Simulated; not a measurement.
Lr4+, 99 electrons, occupied as [Rn] 5f13.

Calculated with a radial shooting solver on a logarithmic mesh with Libxc functionals: scalar-relativistic Kohn-Sham, BLYP, spin-polarised, spherical densities, finite nucleus; open shells are filled with parallel spins first (spin-orbit coupling, left out, can overturn this in heavy ions); Fermi nuclear charge, rms radius 5.95 fm (estimated from 0.836 A^(1/3) + 0.57 fm).

Energy parts (hartree):
part                       energy
total                 -37490.2348
kinetic                46604.4608
electron-nucleus      -97065.5165
Hartree                13552.7509
exchange-correlation    -581.9299

Orbitals (lengths in bohr, moments of r in powers of bohr; r(max) is where P^2 peaks):
orbital,occ.,eigenvalue (hartree),<r^2>,r(max)
1s up,1,-5652.189,0.0001869,0.006493
1s down,1,-5652.189,0.0001869,0.006493
2s up,1,-1107.299,0.002747,0.04015
2s down,1,-1107.298,0.002747,0.04015
2p up,3,-877.4807,0.002640,0.03566
2p down,3,-877.4804,0.002640,0.03566
3s up,1,-290.4927,0.01768,0.1147
3s down,1,-290.4864,0.01768,0.1147
3p up,3,-228.2692,0.01999,0.1206
3p down,3,-228.2624,0.01999,0.1206
3d up,5,-183.4938,0.01685,0.09920
3d down,5,-183.4883,0.01685,0.09920
4s up,1,-79.85149,0.07975,0.2543
4s down,1,-79.84741,0.07975,0.2543
4p up,3,-59.62866,0.09657,0.2777
4p down,3,-59.62532,0.09657,0.2777
4d up,5,-42.56471,0.1042,0.2801
4d down,5,-42.56094,0.1042,0.2801
4f up,7,-25.64587,0.09721,0.2384
4f down,7,-25.63981,0.09720,0.2384
5s up,1,-19.94003,0.3201,0.5142
5s down,1,-19.92184,0.3199,0.5140
5p up,3,-13.38723,0.4174,0.5787
5p down,3,-13.36449,0.4171,0.5785
5d up,5,-7.44892,0.5564,0.6424
5d down,5,-7.42370,0.5563,0.6422
5f up,7,-2.02930,1.079,0.7577
5f down,6,-2.00573,1.086,0.7577
6s up,1,-4.16188,1.491,1.065
6s down,1,-4.14263,1.495,1.065
6p up,3,-2.59272,2.336,1.293
6p down,3,-2.57975,2.346,1.295

The highest occupied level is 5f down at -54.579 eV. Summed over all electrons, <r^2> = 43.30 bohr^2, which gives a Langevin (diamagnetic) susceptibility term of -34.3 x 10^-6 cm^3/mol. The density falls to 0.001 e/bohr^3 at r = 3.08 bohr. Spin moment in Bohr magnetons: 1.

Cost: the run behind this took 0.46 s of wall time on one thread (processor not recorded).
